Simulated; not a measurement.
The nuclear charge of neutral seaborgium is varied continuously with 106 electrons held in [Rn] 5f14 6d4 7s2. All-electron calculation, Dirac Kohn-Sham, BLYP, spin-unpolarised, spherical densities, point nucleus; open shells are shared between the two j in proportion to 2j + 1. Program: a radial shooting solver on a logarithmic mesh with Libxc functionals. By the Hellmann-Feynman theorem dE/dZ = E(electron-nucleus)/Z, the electronic potential at the nucleus.

| Z | E (hartree) | E(electron-nucleus)/Z (hartree) | HOMO | e(HOMO) (eV) | <r> HOMO (bohr) |
|---|---|---|---|---|---|
| 105.8 | -40621.1447 | -1041.65 | 6d5/2 | -1.569 | 2.609 |
| 106 | -40829.9042 | -1045.94 | 6d5/2 | -3.053 | 2.487 |
| 106.2 | -41039.5242 | -1050.26 | 6d5/2 | -4.665 | 2.391 |
| 106.4 | -41250.0090 | -1054.59 | 6d5/2 | -6.387 | 2.310 |
| 106.6 | -41461.3631 | -1058.95 | 6d5/2 | -8.209 | 2.240 |
| 106.8 | -41673.5914 | -1063.33 | 6d5/2 | -10.121 | 2.179 |
| 107 | -41886.6986 | -1067.74 | 6d5/2 | -12.117 | 2.125 |

The central difference of E at Z = 106 is -1045.949 hartree, to compare with the third column; the second derivative is -21.5 hartree.

Timing: 7 timed runs behind this took 0.22 to 0.24 s of wall time each (median 0.22 s), on one thread (processor not recorded).
